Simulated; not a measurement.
Task: Coulomb parameter of the 6d shell of the seaborgium ion Sg+ in the model configuration [Rn] 5f14 6d2 7s2 7p1, as a second difference U = [E(n + 0.5) + E(n - 0.5) - 2 E(n)] / (0.5)^2 with all orbitals relaxed. "Bare": the charge of the atom changes with n. "Screened": the 7p shell takes up the change at fixed total charge, which measures U(6d,6d) + U(7p,7p) - 2 U(6d,7p). Method: Dirac Kohn-Sham, BLYP, spin-unpolarised, spherical densities, finite nucleus; open shells are shared between the two j in proportion to 2j + 1; Fermi nuclear charge, rms radius 5.97 fm (estimated from 0.836 A^(1/3) + 0.57 fm); computed with a radial shooting solver on a logarithmic mesh with Libxc functionals. Estimate both.

Result: U(bare) = 9.089 eV, U(screened by 7p) = 1.420 eV.

Time and hardware: 5 timed runs behind this took 0.23 to 0.25 s of wall time each (median 0.23 s), on one thread (processor not recorded).
